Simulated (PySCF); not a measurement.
Trends in electronic spectra. Computed with TDDFT wB97X-D/def2-SVPD, vertical, gas phase, core orbitals frozen in the response (PySCF 2.14.0, density-fitted response routines). Geometries: PBE0-D3(BJ)/def2-SVP; one conformer of each isolated species. Triplets are in the Tamm–Dancoff approximation.

Problem. Rank by computed HOMO–LUMO gap, highest first.
A. `CO[SiH2]OCO[SiH3]`
B. `N#C[C@@H]1CC=CCC1`
C. `C=C(/C=C\C#N)CC`
D. `CCc1ccncc1`
E. `c1(CN)ccccc1`

Solution. A (11.82 eV), B (11.03 eV), D (10.25 eV), E (10.02 eV), C (8.57 eV).

```tsv
SMILES	gap (eV)	f (S1)	first f ≥ 0.01 (nm)	LUMO (eV)	HOMO (eV)	S1 (eV)	S1 mainly
CO[SiH2]OCO[SiH3]	11.82	0.003	157	1.96	-9.86	7.41	H→L+2 (46%)
N#C[C@@H]1CC=CCC1	11.03	0.125	179	1.71	-9.32	6.93	H→L (84%)
CCc1ccncc1	10.25	0.005	221	1.00	-9.24	5.12	H→L (96%)
NCc1ccccc1	10.02	0.001	206	1.36	-8.66	5.39	H→L (45%)
C=C(/C=C\C#N)CC	8.57	0.604	243	-0.42	-8.99	5.09	H→L (97%)
```

H and L stand for HOMO and LUMO.

- `CO[SiH2]OCO[SiH3]`: Löwdin shares by element: HOMO oxygen 50% or more, carbon 13% or more, silicon 10% or more (atoms not listed hold the other 28%); LUMO silicon 22% or more, carbon 17% or more, hydrogen 9% or more, oxygen 9% or more (atoms not listed hold the other 43%).
- `N#C[C@@H]1CC=CCC1`: Löwdin shares by element: HOMO carbon 83% or more (atoms not listed hold the other 17%); LUMO carbon 61% or more (atoms not listed hold the other 39%).
- `CCc1ccncc1`: Löwdin shares by element: HOMO nitrogen 59%, carbon 26% or more (atoms not listed hold the other 15%); LUMO carbon 44% or more, nitrogen 21% (atoms not listed hold the other 35%).
- `NCc1ccccc1`: Löwdin shares by element: HOMO nitrogen 36%, carbon 34% or more (atoms not listed hold the other 29%); LUMO (one of a set within 0.03 eV) carbon 72% or more (atoms not listed hold the other 28%).
- `C=C(/C=C\C#N)CC`: Löwdin shares by element: HOMO carbon 72% or more (atoms not listed hold the other 28%); LUMO carbon 60% or more, nitrogen 11% (atoms not listed hold the other 30%).

Run times: 5 timed runs behind this (TDDFT wB97X-D/def2-SVPD; inputs of 17 atoms) took 2.1 to 3.1 min of wall time each (median 2.5 min), on one thread (processor not recorded).
